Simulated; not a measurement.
One change: `[SiH3]OCS` becomes `[SiH3]O[CH2][AlH][Cl]`.

PBE0-D4/def2-TZVP geometries, multiplicity 1. Each molecule was computed in one conformer, which needn't be the lowest.

| property | `[SiH3]OCS` |
| --- | --- |
| HOMO energy (B3LYP/def2-TZVPP) / eV | -6.98 |
| LUMO energy (B3LYP/def2-TZVPP) / eV | -0.20 |
| size of the dipole moment (ωB97M-V/def2-TZVPP) / D | 1.50 |
| HOMO–LUMO gap (ωB97M-V/def2-TZVPP) / eV | 11.18 |
| HOMO–LUMO gap (PBE0/def2-TZVPP) / eV | 7.26 |
| HOMO–LUMO gap (PBE/def2-TZVPP) / eV | 5.15 |

**Question.** What does the change do to each property? (An estimate is asked.)

**Answer.** The calculation gave: 
```tsv
property	`[SiH3]O[CH2][AlH][Cl]`	shift
HOMO energy (B3LYP/def2-TZVPP) / eV	-7.38	-0.40
LUMO energy (B3LYP/def2-TZVPP) / eV	-1.38	-1.18
size of the dipole moment (ωB97M-V/def2-TZVPP) / D	1.96	0.46
HOMO–LUMO gap (ωB97M-V/def2-TZVPP) / eV	10.40	-0.78
HOMO–LUMO gap (PBE0/def2-TZVPP) / eV	6.37	-0.89
HOMO–LUMO gap (PBE/def2-TZVPP) / eV	4.21	-0.94
```

With PBE0 the HOMO falls by 0.37 eV and the LUMO falls by 1.25 eV, so the gap narrows by about 0.88 eV. PBE moves the HOMO by -0.28 eV and ωB97M-V by -0.35 eV. Dipoles are sizes alone; their direction can turn.

B3LYP here is the variant with VWN-RPA as its local correlation; programs differ in this.

Positive LUMOs are unbound, so they and the gaps depend on the basis.

Wall-clock times of runs on species here (10 to 11 atoms): PBE0-D4/def2-TZVPP single point (2 runs), 2.6 to 3.3 s each on 2 to 4 threads; B97M-V/def2-TZVPP single point, 6 s on 2 threads; PBE0-D4/def2-TZVP relaxation (2 runs), 16 to 42 s each on 2 to 4 threads; PBE0-D4/def2-TZVP vibrational analysis, 97 s on 2 threads. They ran on Arm Neoverse V2 or Intel Xeon Platinum 8581C. The hosts were shared, and the program was a development build.
